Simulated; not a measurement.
Molecule: CH₇N₂Si (charge 0, doublet). It need not be the lowest isomer of its formula. 
Geometry from a B3LYP-D3(BJ)/def2-TZVP optimisation:
```
Si
N 1 1.7223
H 2 1.0050 1 123.32
H 2 1.0086 3 113.12 1 168.77
N 1 1.7334 2 105.34 3 147.65
H 5 1.0089 1 119.89 2 -59.76
H 5 1.0090 6 110.72 1 145.97
C 1 1.8885 2 114.71 3 -96.86
H 8 1.0907 1 110.55 2 60.85
H 8 1.0922 9 107.96 1 -122.03
H 8 1.0944 9 108.36 10 -117.70
```
Charge 0, spin multiplicity 2.

Property: atomisation energy (electronic, to ground-state atoms), in kcal/mol. Valence correlation only, unless marked. UHF or UKS for open shells. Spin-orbit coupling is left out. No relativistic terms. The coupled-cluster limit lacks core correlation, which all-electron functionals hold. CBS(X,Y): correlation extrapolated as X^-3; Hartree-Fock from the larger set.

```tsv
level	program	atomisation energy (kcal/mol)
r2SCAN/def2-TZVPD	unnamed code	921.1
HSE06/def2-TZVPD	unnamed code	920.4
B2PLYP-D3(BJ)/def2-TZVPD	unnamed code + dftd3	[?]
CCSD(T)/CBS(cc-pV(T+d)Z,cc-pV(Q+d)Z)	unnamed code	[?]
```

### Question
What belongs in the gaps?

### Answer

- B2PLYP-D3(BJ)/def2-TZVPD, atomisation energy (kcal/mol): 915.9
- CCSD(T)/CBS(cc-pV(T+d)Z,cc-pV(Q+d)Z), atomisation energy (kcal/mol): 923.4
